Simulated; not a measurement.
Vertical ionisation energy (eV) of eight silicon and germanium compounds: PBE beside CAM-B3LYP, computed with an electronic-structure code for isolated molecules in the bases named; differences from unrounded values. The eight are the first of their class met in an unordered collection, after screening for sound electronic states; none was chosen by its value. Functionals give these values as differences of separate SCF runs (ΔSCF), EOM-CCSD as a root; each molecule has one DFT geometry for both levels.

| molecule | basis | CAM-B3LYP | PBE | difference |
|---|---|---|---|---|
| C3H9ClOSi, SMILES OCCC[SiH2]Cl | def2-SVPD | 10.46 | 9.45 | -1.01 |
| silylmethoxysilane (CH₈OSi₂), SMILES [SiH3]CO[SiH3] | def2-SVPD | 9.84 | 9.33 | -0.51 |
| methyl(methylsilylmethoxy)silane (C₃H₁₂OSi₂), SMILES C[SiH2]CO[SiH2]C | def2-SVPD | 9.96 | 9.26 | -0.69 |
| C2H7NSi2, SMILES [SiH3][C@H]1N=C[SiH2]1 | def2-SVPD | 9.11 | 8.82 | -0.29 |
| H9NSi3, SMILES [SiH3]N[SiH2][SiH3] | def2-SVPD | 9.53 | 9.03 | -0.49 |
| C2H10OSi3, SMILES O[Si@@H]1C[C@H]([SiH3])[SiH2]1 | def2-SVPD | 9.24 | 8.81 | -0.43 |
| C₂H₁₂Si₄, SMILES [SiH3][SiH]1C[SiH2][SiH2]C1 | def2-SVPD | 9.49 | 8.90 | -0.59 |
| C₃H₇NSi, SMILES CC1=NC[SiH2]1 | def2-SVPD | 8.84 | 8.57 | -0.27 |

PBE lies below CAM-B3LYP in 8 and above it in 0 of the eight; the mean signed difference is -0.53 and the largest -1.01 eV.
